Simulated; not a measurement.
Numerical settings for the plutonium ion Pu43+, [Kr] 4d10 4f5. All-electron calculation, Dirac Kohn-Sham, PBE, spin-unpolarised, spherical densities, finite nucleus; open shells fill j = l - 1/2 first; Fermi nuclear charge, rms radius 5.8948 fm. Program: a radial shooting solver on a logarithmic mesh with Libxc functionals. The defaults (mesh step 0.008 in ln r, mesh end at 40 bohr or more with all orbitals vanishing there, Anderson mixing 0.5 over 9 steps, a residual threshold with the energy settled to 1e-9 hartree or 1e-11 of itself, here a cap of 90 iterations) give E = -28547.469 hartree and 4f5/2 at -2050.4 eV in 14 iterations. Times are rough (one thread of a shared host). One setting is changed at a time: mesh step in ln r 0.05; mesh step in ln r 0.005; mesh step in ln r 0.12; residual threshold 1e-16; residual threshold 0.1; mixing 2.5; linear mixing, mixing 1; linear mixing, mixing 0.2; mixing history 2; iteration cap 5. Which runs fail to converge, and which converge to a wrong energy?

Answer. Not converged within the cap: mesh step in ln r 0.12; residual threshold 1e-16; linear mixing, mixing 0.2; iteration cap 5. No run marked as converged misses the energy by more than 1 mhartree.

Time and hardware: 13 timed runs behind this (4 unconverged or failed) lasted 0.01 to 3.5 s of wall time each (median 0.13 s), on one thread of Arm Neoverse V1. The machines were shared with other jobs.
